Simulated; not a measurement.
Reactions of CH6BClSi (`BC[SiH2]Cl`).

Gas-phase electronic energies from the program, PBE0-D4/def2-TZVP geometries. CCSD(T)/CBS is the MP2 limit (def2-TZVPP, def2-QZVPP) plus CCSD(T) − MP2 in def2-TZVPP, frozen cores. This one scheme is used for every species. Functionals use def2-TZVPP. B3LYP here is the variant with VWN-RPA as its local correlation; programs differ in this. Triplets are unrestricted, without spin–orbit coupling. def2 core potentials past Kr. For I, Se outer-core shells are correlated without core-valence functions, which leaves a few kJ/mol of doubt a bond. Scalar relativity is left out up to krypton. One conformer a species, not always the lowest. Close contacts that the SMILES don't draw, and that count in the energies: I···B 2.50 Å in `BCI`.

| reaction | CCSD(T)/CBS(def2) (kcal/mol) |
| --- | --- |
| `BC[SiH2]Cl` + `[NH2][AlH2]` → `BC[SiH2][NH][AlH2]` + HCl | 9.6 |
| `BC[SiH2]Cl` + HI → `BCI` + `[SiH3]Cl` | ? |
| `BC[SiH2]Cl` + `C[SiH2]N` → `BN[SiH2]C` + `C[SiH2]Cl` | ? |
| `BC[SiH2]Cl` → `B[SiH2]Cl` + `[CH2]` (triplet) | 125.1 |
| `BC[SiH2]Cl` → `BC` + `[SiH]Cl` | 51.3 |
| `BC[SiH2]Cl` + HCl → `ClC[SiH2]Cl` + BH₃ | 23.7 |
| `BC[SiH2]Cl` + `CNC(C)C` → `CC(C)N(C)[SiH2]Cl` + `BC` | -11.7 |
| `BC[SiH2]Cl` + `OC(F)=[Se]` → `BCOC(F)=[Se]` + `[SiH3]Cl` | 23.6 |
| `BC[SiH2]Cl` + `C[SiH](S)Cl` → `C[SiH](Cl)S[SiH2]Cl` + `BC` | -12.2 |
| `BC[SiH2]Cl` + `[SiH3][O][AlH][SiH3]` → `[BH2][Al]([SiH3])[O][SiH3]` + `C[SiH2]Cl` | ? |

Q: Fill in the missing values. (An estimate is asked.)

A: the program gave: `BC[SiH2]Cl` + HI → `BCI` + `[SiH3]Cl`: +8.0 kcal/mol; `BC[SiH2]Cl` + `C[SiH2]N` → `BN[SiH2]C` + `C[SiH2]Cl`: -30.5 kcal/mol; `BC[SiH2]Cl` + `[SiH3][O][AlH][SiH3]` → `[BH2][Al]([SiH3])[O][SiH3]` + `C[SiH2]Cl`: +10.8 kcal/mol.

Largest T1 diagnostic: 0.016, for `OC(F)=[Se]`.

Wall times of runs on species here (2 to 19 atoms): PBE0-D4/def2-TZVPP single point (24 runs), 0.2 to 7.5 s each on 2 to 4 threads, plus one NVIDIA H100 GPU for 2 of the runs; PBE0-D4/def2-TZVP vibrational analysis (18 runs), 1.5 s to 4 min each on 2 to 4 threads. They ran on various AMD EPYC, Arm Neoverse and Intel Xeon processors (where recorded). Some hosts and some GPUs were shared, so the times are rough. The program was a development build.
